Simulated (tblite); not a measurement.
Record of a relaxation.

Species: C3H8BBrO.
Bonds: C1–C2, C2–B3, B3–Br4, B3–O5, O5–C6. Hydrogens: H7, H8, H9 on C1; H10, H11 on C2; H12, H13, H14 on C6.

Computed with GFN2-xTB (tblite), gas phase: L-BFGS steps from a force-field or distance-geometry start until the largest atomic force falls under 0.01 eV/Å. 7 of its 101 geometries are shown.

Step 0: E = -541.9016 eV, largest atomic force 3.489 eV/Å
```
atom  x, y, z in Å  |  force x, y, z in eV/Å
C1     -2.224    0.107    0.233   -1.760   0.497   0.160
C2     -0.944    0.812    0.542    1.822  -0.728   0.393
B3      0.206   -0.310    0.434    1.463   0.627   1.677
Br4    -0.151   -2.099   -0.386    0.847   1.217   0.408
O5      1.445    0.024    1.110   -3.037  -0.230  -1.703
C6      2.502   -0.226    0.250    1.639  -1.441   0.647
H7     -2.402    0.179   -0.859   -0.321  -0.206   0.757
H8     -3.027    0.614    0.831    0.250  -0.701  -0.916
H9     -2.146   -0.955    0.527   -0.653   0.761  -0.097
H10    -0.909    1.239    1.577   -0.069  -0.187  -0.892
H11    -0.691    1.611   -0.180   -0.324  -0.151   0.473
H12     2.642   -1.339    0.268    0.497   0.576  -0.289
H13     2.298    0.068   -0.775    0.226   0.300  -0.070
H14     3.401    0.274    0.685   -0.580  -0.334  -0.548
```

Step 17: E = -543.0663 eV, largest atomic force 0.292 eV/Å
```
atom  x, y, z in Å  |  force x, y, z in eV/Å
C1     -2.398    0.125    0.278    0.164   0.077   0.050
C2     -1.012    0.692    0.625   -0.025   0.071   0.024
B3      0.258   -0.255    0.434   -0.121   0.184  -0.192
Br4     0.040   -1.960   -0.418    0.056  -0.024   0.050
O5      1.462    0.234    0.688    0.142  -0.138  -0.081
C6      2.696   -0.294    0.228   -0.073   0.096  -0.074
H7     -2.526    0.149   -0.805   -0.139  -0.180   0.138
H8     -3.156    0.755    0.743   -0.060  -0.113  -0.167
H9     -2.530   -0.898    0.636    0.032   0.152  -0.068
H10    -1.060    1.135    1.623    0.180  -0.104   0.043
H11    -0.832    1.538   -0.052    0.000   0.061   0.128
H12     2.749   -1.383    0.359   -0.006   0.194  -0.052
H13     2.788   -0.033   -0.832    0.032  -0.225   0.005
H14     3.520    0.194    0.751   -0.183  -0.051   0.195
```

Step 33: E = -543.1846 eV, largest atomic force 0.035 eV/Å
```
atom  x, y, z in Å  |  force x, y, z in eV/Å
C1     -2.394    0.133    0.290    0.008  -0.006   0.000
C2     -1.016    0.719    0.606   -0.018   0.001   0.005
B3      0.244   -0.185    0.238   -0.012   0.021   0.025
Br4     0.026   -1.973   -0.416   -0.010  -0.001  -0.004
O5      1.449    0.318    0.429    0.007   0.016  -0.006
C6      2.702   -0.291    0.214    0.010   0.002  -0.002
H7     -2.531    0.023   -0.785    0.019  -0.021   0.016
H8     -3.181    0.783    0.668    0.019   0.003  -0.023
H9     -2.515   -0.846    0.749    0.001   0.003  -0.005
H10    -0.966    0.940    1.678   -0.007   0.003  -0.010
H11    -0.920    1.690    0.109    0.005  -0.008   0.017
H12     2.672   -1.362    0.432   -0.012  -0.005  -0.019
H13     3.007   -0.148   -0.825   -0.015  -0.007  -0.011
H14     3.421    0.199    0.870    0.005  -0.001   0.016
```

Step 50: E = -543.1885 eV, largest atomic force 0.016 eV/Å
```
atom  x, y, z in Å  |  force x, y, z in eV/Å
C1     -2.380    0.123    0.283    0.004  -0.001  -0.006
C2     -1.019    0.731    0.632   -0.002  -0.007   0.000
B3      0.247   -0.165    0.268   -0.005   0.004  -0.009
Br4     0.018   -1.950   -0.397   -0.003  -0.010   0.004
O5      1.456    0.332    0.441   -0.003   0.001   0.007
C6      2.696   -0.295    0.199   -0.002   0.001   0.000
H7     -2.461   -0.044   -0.789   -0.012  -0.002  -0.003
H8     -3.187    0.786    0.587    0.015   0.005  -0.004
H9     -2.519   -0.833    0.783    0.000   0.011   0.011
H10    -0.992    0.950    1.704   -0.010   0.000  -0.004
H11    -0.926    1.703    0.138    0.008  -0.007   0.010
H12     2.643   -1.371    0.385    0.011  -0.002  -0.008
H13     2.991   -0.128   -0.839    0.004   0.006   0.002
H14     3.432    0.159    0.863   -0.004   0.003   0.000
```

Step 67: E = -543.1898 eV, largest atomic force 0.016 eV/Å
```
atom  x, y, z in Å  |  force x, y, z in eV/Å
C1     -2.384    0.129    0.279    0.000  -0.001   0.004
C2     -1.018    0.720    0.638    0.003  -0.010  -0.001
B3      0.244   -0.182    0.277    0.006   0.007  -0.001
Br4     0.012   -1.972   -0.372    0.005  -0.015   0.004
O5      1.451    0.322    0.440    0.007   0.001   0.000
C6      2.699   -0.286    0.191    0.003  -0.005  -0.005
H7     -2.449   -0.080   -0.787    0.003   0.007  -0.002
H8     -3.180    0.822    0.540    0.000   0.001   0.003
H9     -2.554   -0.802    0.815   -0.001  -0.005  -0.003
H10    -0.997    0.931    1.712   -0.008   0.009   0.008
H11    -0.908    1.693    0.152   -0.007   0.011  -0.006
H12     2.656   -1.369    0.338   -0.001   0.001  -0.007
H13     3.002   -0.080   -0.839    0.003   0.002   0.005
H14     3.425    0.152    0.876   -0.014  -0.003   0.000
```

Step 83: E = -543.1925 eV, largest atomic force 0.245 eV/Å
```
atom  x, y, z in Å  |  force x, y, z in eV/Å
C1     -2.382    0.139    0.257   -0.055  -0.016   0.006
C2     -1.016    0.715    0.641   -0.049   0.026  -0.027
B3      0.241   -0.215    0.338    0.059  -0.034  -0.028
Br4    -0.002   -2.091   -0.038    0.041   0.138   0.034
O5      1.444    0.326    0.360   -0.075  -0.084  -0.003
C6      2.701   -0.268    0.137    0.124  -0.013  -0.060
H7     -2.441   -0.049   -0.816    0.039   0.013   0.080
H8     -3.180    0.833    0.523    0.064  -0.043  -0.013
H9     -2.564   -0.803    0.774   -0.008   0.035  -0.020
H10    -1.022    0.954    1.710   -0.018  -0.035  -0.014
H11    -0.882    1.675    0.135    0.022   0.005  -0.001
H12     2.626   -1.361    0.046    0.042   0.191   0.003
H13     3.119    0.154   -0.788   -0.062  -0.123   0.203
H14     3.356   -0.009    0.980   -0.125  -0.059  -0.159
```

Step 100: E = -543.1983 eV, largest atomic force 0.010 eV/Å
```
atom  x, y, z in Å  |  force x, y, z in eV/Å
C1     -2.374    0.137    0.242    0.004   0.001  -0.003
C2     -1.019    0.720    0.653    0.004   0.001  -0.002
B3      0.242   -0.211    0.372    0.002   0.001  -0.001
Br4     0.014   -2.108    0.174    0.007   0.001   0.004
O5      1.435    0.339    0.294    0.002   0.003   0.000
C6      2.693   -0.264    0.093   -0.005   0.000   0.002
H7     -2.394   -0.079   -0.825    0.003   0.001  -0.009
H8     -3.175    0.839    0.462   -0.003   0.000   0.008
H9     -2.575   -0.790    0.776   -0.007   0.004   0.003
H10    -1.051    0.947    1.725   -0.001  -0.008  -0.002
H11    -0.875    1.684    0.157    0.001  -0.001   0.000
H12     2.604   -1.328   -0.142   -0.006  -0.003  -0.002
H13     3.190    0.255   -0.728   -0.006  -0.002  -0.002
H14     3.282   -0.142    1.004    0.005   0.003   0.004
```

Task: Summarise the path.

Result: The energy falls by 29.90 kcal/mol from step 0 to step 100; nine tenths of that is first reached at step 18. It rises by more than 0.2 meV at step 83. The largest force goes from 3.489 to 0.010 eV/Å. Among the bonds B3–O5 changes most, from 1.450 to 1.317 Å; the atoms move by 0.490 Å rms after alignment.

Task: Follow the three bonds and two angles with the largest change from start to end.

Result: 
```tsv
step	E above end (kcal/mol)	largest force (eV/Å)	B3–O5 (Å)	B3–Br4 (Å)	C1–C2 (Å)	B3–O5–C6 (°)	C1–C2–B3 (°)
0	29.90	3.489	1.450	2.000	1.493	108.7	105.6
4	13.19	0.647	1.325	1.910	1.509	119.4	110.8
9	6.88	0.413	1.320	1.929	1.551	123.4	115.6
13	4.59	0.337	1.330	1.918	1.531	125.9	117.8
17	3.04	0.292	1.324	1.918	1.537	126.2	118.1
22	0.93	0.274	1.319	1.915	1.529	128.9	117.4
26	0.42	0.109	1.319	1.914	1.533	128.2	117.0
30	0.33	0.045	1.320	1.918	1.530	128.9	116.6
35	0.31	0.033	1.319	1.919	1.530	128.6	116.4
39	0.28	0.037	1.319	1.918	1.529	128.4	116.0
43	0.25	0.044	1.319	1.918	1.532	128.1	115.9
48	0.23	0.029	1.319	1.918	1.530	128.0	115.5
52	0.22	0.016	1.319	1.919	1.531	128.0	115.6
57	0.22	0.021	1.319	1.918	1.531	128.2	115.5
61	0.21	0.026	1.319	1.919	1.531	128.3	115.7
65	0.20	0.023	1.319	1.919	1.531	128.4	115.8
70	0.19	0.010	1.319	1.918	1.531	128.6	115.9
74	0.19	0.017	1.318	1.919	1.530	128.6	115.8
78	0.18	0.039	1.318	1.917	1.530	128.9	115.8
83	0.14	0.245	1.319	1.929	1.532	129.7	115.9
87	0.05	0.072	1.317	1.922	1.531	129.6	115.7
91	0.02	0.089	1.317	1.922	1.531	129.8	115.6
96	0.00	0.013	1.316	1.920	1.531	129.9	115.5
100	0.00	0.010	1.317	1.920	1.531	129.7	115.5
```

The cost below is that of the whole relaxation. The run took 1.6 s of wall time on one thread, Intel Xeon at 2.50 GHz (x86_64), shared host.
